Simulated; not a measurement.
The numbers below are computed, except where a source is named.
Ne2+, configuration [He] 2s2 2p4.

Code: a radial shooting solver on a logarithmic mesh with Libxc functionals. Model: non-relativistic Kohn-Sham, PBE, spin-polarised, spherical densities, point nucleus; open shells are filled with parallel spins first.

Energy parts (eV):
| part | energy |
|---|---|
| total | -3443.265 |
| kinetic | 3437.015 |
| electron-nucleus | -7968.624 |
| Hartree | 1393.380 |
| exchange-correlation | -305.036 |

Orbitals (lengths in bohr, moments of r in powers of bohr; <r^-3> diverges for s and p1/2; r(max) is where P^2 peaks; r(90%) holds 90 % of the orbital's charge):
orbital  occ.  eigenvalue (eV)  r(90%)    <r^2>  <r^-3>  r(max)
1s up       1        -880.8232   0.283  0.03379       -  0.1029
1s down     1        -878.8078   0.282  0.03363       -  0.1028
2s up       1         -79.8815    1.30   0.8134       -  0.6583
2s down     1         -75.2319    1.33   0.8438       -  0.6644
2p up       3         -56.8308    1.35   0.8118   14.78  0.5784
2p down     1         -51.9999    1.40   0.8691   14.13  0.5886

The highest occupied level is 2p down at -52.000 eV. The spin density at the nucleus is -0.0718 e/bohr^3 (1s -0.8540, 2s 0.7822), a Fermi contact field of -3.76 T. Spin moment in Bohr magnetons: 2. The electron density at the nucleus is 627.2 e/bohr^3. For comparison, the ionisation energy in NIST's Atomic Spectra Database is 63.423 eV (measured). In exact Kohn-Sham theory the highest level is minus the ionisation energy, but local and semilocal functionals leave it too shallow, through self-interaction and a potential that decays too fast; potentials with the right tail come closer.

The run behind this took 0.07 s of wall time on one thread (processor not recorded).
